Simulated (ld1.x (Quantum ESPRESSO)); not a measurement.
**Cutoff test, Fe, ultrasoft**

| Item | Value |
| --- | --- |
| Element | iron |
| Generator | ld1.x (Quantum ESPRESSO) 7.5 |
| Type | ultrasoft |
| Functional | BLYP |
| Relativity | scalar-relativistic |
| Frozen core | [Ar] |
| Valence charge | 8 |
| Reference configuration | 3d6 4s1 4p0 (charge +1) |
| Partial waves | 4s (bound): rcut 1.80, rcutus 2.35 bohr; 4s channel at 0.1 Ry: rcut 1.80, rcutus 2.35 bohr; 4p (bound, empty): rcut 2.10, rcutus 2.75 bohr; 4p channel at -0.15 Ry: rcut 2.10, rcutus 2.75 bohr; 3d (bound): rcut 1.70, rcutus 2.00 bohr; 3d channel at 0.75 Ry: rcut 1.70, rcutus 2.00 bohr; 4f channel at -0.15 Ry: rcut 2.40, rcutus 2.95 bohr; 4f channel at 2.4 Ry: rcut 2.40, rcutus 2.95 bohr |
| Local potential | all-electron potential smoothed inside 2.00 bohr (lloc = -1) |
| Core correction | none |
| Augmentation charge | PSQ, inside the norm-conserving radii |

The pseudo-atom Hamiltonian at the reference potential is diagonalised in spherical Bessel functions j_l(qr) that vanish at 20 bohr, with q² up to the cutoff. All-electron valence levels (Ry): 4s -0.9123, 4p -0.5445, 3d -1.1693.

Q: How do the lowest levels (Ry) of each channel move with the cutoff, and are there ghosts?

A:

| cutoff (Ry) | s #1 | p #1 | p #2 | d #1 | d #2 | f #1 | f #2 | Σ f·Δε (mRy) |
| --- | --- | --- | --- | --- | --- | --- | --- | --- |
| 8 | -0.9121 | -0.5444 | -0.1681 | -0.2257 | -0.0801 | -0.0602 | 0.0396 | 5662.0 |
| 12 | -0.9122 | -0.5445 | -0.1681 | -0.8026 | -0.1796 | -0.0602 | 0.0396 | 2200.9 |
| 18 | -0.9122 | -0.5445 | -0.1681 | -1.1442 | -0.1863 | -0.0602 | 0.0396 | 151.0 |
| 30 | -0.9123 | -0.5445 | -0.1681 | -1.1689 | -0.1865 | -0.0602 | 0.0396 | 2.5 |
| 40 | -0.9123 | -0.5445 | -0.1681 | -1.1692 | -0.1865 | -0.0602 | 0.0396 | 0.8 |
| 50 | -0.9123 | -0.5445 | -0.1681 | -1.1693 | -0.1865 | -0.0602 | 0.0396 | 0.3 |
| 400 | -0.9123 | -0.5445 | -0.1681 | -1.1694 | -0.1865 | -0.0602 | 0.0396 | 0.0 |

Result: no extra level below or beside the all-electron valence levels (s, p, d, f tested); 10 mRy is reached at 25 Ry and 1 mRy at 40 Ry.

Its largest configuration-test error is -781 meV.

Cost: the run behind this took 3.3 s of wall time on one thread (processor not recorded).
